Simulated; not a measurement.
`BCCBC` + HCl → `BCCCl` + `BC`  (substitution at a C–B bond)

Isolated molecules relaxed with PBE0-D4/def2-TZVP; ΔE leaves out vibrations. CCSD(T)/CBS is the MP2 limit (def2-TZVPP, def2-QZVPP) plus CCSD(T) − MP2 in def2-TZVPP, frozen cores. This one scheme is used for every species. Functionals use def2-TZVPP. B3LYP here is the variant with VWN-RPA as its local correlation; programs differ in this. One conformer a species, not always the lowest.

```
species  B3LYP energy (Eh)
`BCCBC`         -170.08606
    HCl         -460.83627
`BCCCl`         -564.92750
   `BC`          -65.97601
```

(1) Work out ΔE.

Largest T1 diagnostic among the species: 0.010.

Results:

(1) ΔE = (-564.92750) + (-65.97601) − (-170.08606) − (-460.83627) = 0.01882 Eh = +11.8 kcal/mol. CCSD(T)/CBS gives +13.7 kcal/mol.

In def2-TZVPP, CCSD(T) changes the Hartree–Fock value by +5.0 kcal/mol (the triples alone add +0.3 kcal/mol) and MP2 changes it by +5.2 kcal/mol. The D4 term adds +0.8 kcal/mol with B3LYP and +0.5 kcal/mol with PBE0; it sums over pairs of atoms, weighted by their polarisabilities, and B3LYP, whose exchange is more repulsive, gets the larger term. Leaving LDA and LC-ωPBE aside and taking each functional with its dispersion term where it has one, the values, not all of them listed here, spread over 2.7 kcal/mol, from BHLYP-D4 to B97M-V. LDA lies +3.1 kcal/mol from PBE without D4.

Wall-clock times of runs on species here (2 to 15 atoms): PBE0-D4/def2-TZVPP single point (4 runs), 0.2 to 3.3 s each; PBE0-D4/def2-TZVP vibrational analysis (4 runs), 1.5 s to 3.6 min each. They ran on 2 to 4 threads of Arm Neoverse V1 or Arm Neoverse V2 (where recorded). Some hosts were shared with other jobs. The program was a development build.
